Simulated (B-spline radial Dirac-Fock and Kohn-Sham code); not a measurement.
Rn⁸⁰⁺: scattering cross sections and density moments

System: radon as Rn⁸⁰⁺ in the configuration [He] 2s2 2p2.

The run's input, task.json:

```json
{"items": [{
  "Z": 86,
  "q": 80,
  "cfg": [[1, 0, 2], [2, 0, 2], [2, 1, 2]],
  "A": 222,
  "rrms": 5.6915,
  "do": ["scatter"],
  "s": [0.0, 0.05, 0.1, 0.15, 0.2, 0.25, 0.3, 0.35, 0.4, 0.45, 0.5, 0.6, 0.7, 0.8, 0.9, 1.0, 1.1, 1.2, 1.4, 1.6, 1.8, 2.0, 2.5, 3.0, 3.5, 4.0, 5.0, 6.0],
  "pz": [0, 0.1, 0.2, 0.3, 0.4, 0.5, 0.6, 0.8, 1.0, 1.2, 1.4, 1.6, 1.8, 2.0, 2.5, 3.0, 4.0, 5.0, 7.0, 10.0, 15.0, 20.0, 30.0, 40.0, 60.0, 100.0],
  "hv_scatter": [1000, 5000, 8047.8, 10000, 20000, 50000, 100000, 200000]
}]}
```

Launch: `python xray_run.py task.json out`

The computed values come from a radial finite-basis atomic code: Dirac-Fock orbitals of the configuration average with a finite nucleus.

* Sum of ⟨r⟩: 0.2612 bohr
* Sum of ⟨r²⟩: 0.01686 bohr²
* Sum of ⟨1/r⟩: 323.04 per bohr
* Langevin diamagnetic susceptibility: -0.0134 × 10⁻⁶ cm³/mol
* Lamb shielding (α²/3)Σ⟨1/r⟩: 5734 ppm

Coherent scattering is the Thomson cross section weighted by f₀², without anomalous dispersion; incoherent scattering is Klein-Nishina weighted by S. The Lamb formula is the non-relativistic shielding expression. Electron correlation is left out. A dash stands where the photon energy is too low for the impulse approximation behind that column.

```
hν (keV)  coherent (b)  incoherent (b)  incoherent per electron (b)
       1         23.95               –                            –
       5         23.87               –                            –
  8.0478         23.74               –                            –
      10         23.63               –                            –
      20         22.72               –                            –
      50         17.80               –                            –
     100         10.08               –                            –
     200         4.277           1.542                        0.257
```
